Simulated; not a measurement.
Kr I, 36 electrons, occupied as [Kr].

Method: Dirac Kohn-Sham, PBE, spin-unpolarised, spherical densities, finite nucleus; Fermi nuclear charge, rms radius 4.1884 fm; computed with a radial shooting solver on a logarithmic mesh with Libxc functionals.

Energy parts (eV):
total: -75932.172
kinetic: 77975.203
electron-nucleus: -183468.518
Hartree: 32189.682
exchange-correlation: -2628.539

Orbitals (lengths in bohr, moments of r in powers of bohr; <r^-3> diverges for s and p1/2; r(max) is where P^2 peaks):
orbital  occ.  eigenvalue (eV)   r(max)  <r^-3>
1s1/2       2        -14153.16  0.02708       -
2s1/2       2        -1863.488   0.1543       -
2p1/2       2        -1684.000   0.1211       -
2p3/2       4        -1630.171   0.1245    1428
3s1/2       2        -263.8454   0.4671       -
3p1/2       2        -200.4687   0.4575       -
3p3/2       4        -192.5527   0.4662   212.0
3d3/2       4         -82.1388   0.4097   27.59
3d5/2       6         -80.8365   0.4124   26.63
4s1/2       2         -23.0402    1.340       -
4p1/2       2          -9.6775    1.531       -
4p3/2       4          -9.0413    1.564   17.01

The highest occupied level is 4p3/2 at -9.041 eV. The density falls to 0.001 e/bohr^3 at r = 4.04 bohr. Summed over all electrons, <r^2> = 39.23 bohr^2, which gives a Langevin (diamagnetic) susceptibility term of -31.1 x 10^-6 cm^3/mol. The electron density at the nucleus is 4.941e+04 e/bohr^3.

The calculation behind this took 0.14 s (wall time) on one thread of Arm Neoverse N1. The host was shared with other jobs, which can slow a run.
